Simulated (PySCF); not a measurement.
Spectra and structures to be paired. Computed with TDDFT CAM-B3LYP/def2-SVPD, vertical, gas phase, core orbitals frozen in the response (PySCF). Geometries: GFN2-xTB; one conformer of each isolated species. Triplets are in the Tamm–Dancoff approximation.

A. `ClCC1CC1`
B. `CC(C)=CCl`
C. `CNC1CC1`
D. `CC[P@](O)(=O)C(F)(F)F`
E. `[H]/N=C\CCC`

Lowest singlet levels (six at most, fewer where fewer were computed) with oscillator strengths:

1. 5.24 eV (f 0.002); 7.28 eV (f 0.027); 7.74 eV (f 0.037); 8.16 eV (f 0.099); 8.37 eV (f 0.067); 8.45 eV (f 0.119); T1 4.45 eV
2. 6.25 eV (f 0.005); 7.00 eV (f 0.013); 7.28 eV (f 0.059); 7.44 eV (f 0.044); 8.07 eV (f 0.025); 8.11 eV (f 0.002); T1 6.01 eV
3. 6.58 eV (f 0.000); 6.71 eV (f 0.005); 6.82 eV (f 0.408); 7.53 eV (f 0.005); 7.76 eV (f 0.000); 7.96 eV (f 0.001); T1 4.23 eV
4. 7.80 eV (f 0.002); 8.04 eV (f 0.038); 8.31 eV (f 0.057); 8.58 eV (f 0.022); 8.69 eV (f 0.021); 9.02 eV (f 0.006); T1 7.49 eV
5. 7.37 eV (f 0.006); 7.40 eV (f 0.009); 8.10 eV (f 0.018); 8.24 eV (f 0.019); 8.32 eV (f 0.060); 8.47 eV (f 0.050); T1 6.70 eV

Question: Match each spectrum to its molecule.

Answer: 1 = E, 2 = C, 3 = B, 4 = D, 5 = A.
- A: S1 at 7.37 eV, HOMO→LUMO (28%), HOMO-1→LUMO (16%), HOMO→LUMO+1 (13%); Löwdin shares by element: HOMO chlorine 54%, carbon 34% or more; LUMO carbon 29% or more, chlorine 24%, hydrogen 8% or more (atoms not listed hold the other 38%); HOMO -9.61 and LUMO 1.31 eV.
- B: S1 at 6.58 eV, HOMO→LUMO (56%), HOMO→LUMO+2 (27%); Löwdin shares by element: HOMO carbon 60% or more, chlorine 28%; LUMO carbon 37% or more, hydrogen 15% or more (atoms not listed hold the other 48%); HOMO -8.24 and LUMO 1.26 eV; point group Cs, 2 of its 6 listed states under f = 0.0005.
- C: S1 at 6.25 eV, HOMO→LUMO (80%), HOMO→LUMO+2 (9%); Löwdin shares by element: HOMO nitrogen 56%, carbon 24% or more (atoms not listed hold the other 20%); LUMO carbon 36% or more, hydrogen 19% or more (atoms not listed hold the other 44%); HOMO -7.92 and LUMO 1.57 eV.
- D: S1 at 7.80 eV, HOMO→LUMO (59%), HOMO→LUMO+1 (22%), HOMO→LUMO+5 (11%); Löwdin shares by element: HOMO oxygen 46% or more, carbon 21% or more, phosphorus 14% (atoms not listed hold the other 19%); LUMO oxygen 44%, hydrogen 18% or more, phosphorus 9% (atoms not listed hold the other 29%); HOMO -10.10 and LUMO 0.81 eV.
- E: S1 at 5.24 eV, HOMO→LUMO (80%), HOMO→LUMO+1 (16%); Löwdin shares by element: HOMO nitrogen 59%, carbon 24% or more, hydrogen 8% or more; LUMO carbon 42% or more, nitrogen 27% (atoms not listed hold the other 31%); HOMO -8.75 and LUMO 1.06 eV.

Run times: 5 timed runs behind this (TDDFT CAM-B3LYP/def2-SVPD; inputs of 12 to 15 atoms) needed 17 to 90 s of wall time each (median 21 s), on one thread of Arm Neoverse V2 or Intel Xeon Platinum 8488C (where recorded). Some hosts were shared with other jobs, which can slow a run.
